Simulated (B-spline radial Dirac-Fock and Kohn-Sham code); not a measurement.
## Electron momentum distribution of Ra⁸³⁺: Compton profiles

System: the Ra⁸³⁺ ion, [He] 2s2 2p1.

Input of the calculation (task.json; shells as n, l, electrons):

```json
{"items": [{
  "Z": 88,
  "q": 83,
  "cfg": [[1, 0, 2], [2, 0, 2], [2, 1, 1]],
  "A": 226,
  "rrms": 5.7211,
  "do": ["scatter"],
  "s": [0.0, 0.1, 0.12, 0.15, 0.18, 0.22, 0.28, 0.34, 0.42, 0.51, 0.63, 0.78, 0.96, 1.18, 1.45, 1.78, 2.19, 2.69, 3.31, 4.08, 5.02, 6.17, 7.59],
  "pz": [0, 0.1, 0.2, 0.3, 0.4, 0.5, 0.6, 0.8, 1.0, 1.2, 1.4, 1.6, 1.8, 2.0, 2.5, 3.0, 4.0, 5.0, 7.0, 10.0, 15.0, 20.0, 30.0, 40.0, 60.0, 100.0],
  "hv_scatter": [1000, 2000, 10000, 17479.3, 30000, 50000, 500000, 1000000]
}]}
```

Launch: `python xray_run.py task.json out`

The computed values come from a radial finite-basis atomic code: the impulse approximation on relativistic Hartree-Fock (Dirac-Fock) wave functions, averaged over the configuration. pz is in atomic units of momentum; subshell profiles are per electron, for a selection of subshells; open shells are spread over both j values by their weights.

```
 pz   J total  J 1s1/2   J 2s1/2   J 2p1/2   J 2p3/2
  7   0.07680  0.00780    0.0234    0.0131    0.0151
 10   0.06967  0.00768    0.0200    0.0129    0.0149
 15   0.05587  0.00740    0.0139    0.0123    0.0139
 20   0.04276  0.00704   0.00845    0.0112    0.0121
 30   0.02482  0.00612   0.00244   0.00792   0.00759
 40   0.01627  0.00511  0.000884   0.00483   0.00400
 60  0.009093  0.00328  0.000702   0.00152  0.000936
100  0.003168  0.00121  0.000323  0.000188  6.80e-05
```

**Question.** What is the peak value J(0), and which subshell contributes most to it?

**Answer.** J(0) = 0.08471. The 2s1/2 subshell gives the largest part, 64 %.

Mean momentum ⟨p⟩ by subshell (a.u.): 1s1/2 103, 2s1/2 38.1, 2p1/2 49.3, 2p3/2 41.1.
